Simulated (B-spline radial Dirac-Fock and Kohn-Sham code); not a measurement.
# Electron momentum distribution of Hs⁷⁶⁺: Compton profiles

System: the Hs⁷⁶⁺ ion in the configuration 1s2 2s2 2p6 3s2 3p6 3d10 4s2 4p2 (predicted ground configuration).

Calculated with a radial B-spline solver, using the impulse approximation on Dirac-Fock densities. pz is in atomic units of momentum; subshell profiles are per electron, for a selection of subshells; open shells are spread over both j values by their weights.

```
  pz   J total  J 1s1/2   J 3s1/2   J 3p3/2   J 4p3/2
   0    0.8268  0.00560    0.0442    0.0298    0.0521
0.63    0.8245  0.00560    0.0440    0.0298    0.0521
0.91    0.8220  0.00560    0.0438    0.0298    0.0521
 1.3    0.8170  0.00560    0.0435    0.0298    0.0520
 1.9    0.8062  0.00560    0.0427    0.0298    0.0518
 2.8    0.7835  0.00559    0.0410    0.0298    0.0509
   4    0.7439  0.00558    0.0379    0.0296    0.0480
 5.8    0.6745  0.00557    0.0321    0.0288    0.0390
 8.4    0.5786  0.00553    0.0227    0.0262    0.0216
  12    0.4764  0.00547    0.0120    0.0198   0.00760
  17    0.3548  0.00534   0.00479    0.0100   0.00586
  25    0.1990  0.00505   0.00348   0.00239   0.00223
  37   0.09020  0.00450   0.00214   0.00144  0.000473
  53   0.03764  0.00367  0.000427  0.000932  0.000363
  77   0.01419  0.00253  0.000104  0.000254  0.000105
 110  0.005698  0.00144  9.10e-05  4.37e-05  1.79e-05
```

J(0) = 0.8268. The 4s1/2 subshell gives the largest part, 18 %.

Mean momentum ⟨p⟩ by subshell (a.u.): 1s1/2 159, 2s1/2 56.3, 2p1/2 71.8, 2p3/2 50.2, 3s1/2 27.3, 3p1/2 32.2, 3p3/2 26.0, 3d3/2 31.0, 3d5/2 29.4, 4s1/2 16.7, 4p1/2 18.8, 4p3/2 16.4.
